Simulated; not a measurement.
Isolated molecules relaxed with PBE0-D4/def2-TZVP; ΔE leaves out vibrations. CCSD(T)/CBS is the MP2 limit (def2-TZVPP, def2-QZVPP) plus CCSD(T) − MP2 in def2-TZVPP, frozen cores. This one scheme is used for every species. Functionals use def2-TZVPP. Elements past krypton have def2 core potentials. For Hf outer-core shells are correlated without core-valence functions, which leaves a few kJ/mol of doubt a bond.

`[F][Hf]([F])([F])[Cl]` + acetylene → `C#[C][Hf]([F])([F])[F]` + HCl  (formal exchange of groups at the Hf–Cl bond)

CCSD(T)/CBS gives +1.30 eV.

**Question.** Another level gave +1.31 eV. Which?
A. CCSD/def2-TZVPP
B. r2SCAN0/def2-TZVPP
C. RPA@PBE/def2-TZVPP
D. B2PLYP/def2-TZVPP

**Answer.** D. B2PLYP 1.31, CCSD/def2-TZVPP 1.25, r2SCAN0 1.36, RPA@PBE/def2-TZVPP 1.15 eV.

Largest T1 diagnostic among the species: 0.016.

From BLYP to BHLYP (50 % exact exchange), in def2-TZVPP and without D4, ΔE moves by +0.08 eV. Leaving LDA and LC-ωPBE aside and taking each functional with its dispersion term where it has one, the values, not all of them listed here, spread over 0.11 eV, from revPBE-D4 to BHLYP-D4. LDA lies +0.03 eV from PBE without D4. In def2-TZVPP, CCSD(T) changes the Hartree–Fock value by −0.16 eV (the triples alone add −0.02 eV) and MP2 changes it by −0.13 eV.

CCSD(T)/CBS has its own doubt, a few kJ/mol and more with outer-core shells, so smaller differences from it don't rank the levels.

Wall-clock times of runs on species here (2 to 7 atoms): revPBE-D4/def2-TZVPP single point (4 runs), 0.2 to 2.1 s each; CCSD(T)/def2-TZVPP single point (4 runs), 0.25 s to 3.8 min each. They ran on 2 to 4 threads of Arm Neoverse V1 or Arm Neoverse V2 (where recorded). Some hosts were shared, and the program was a development build.
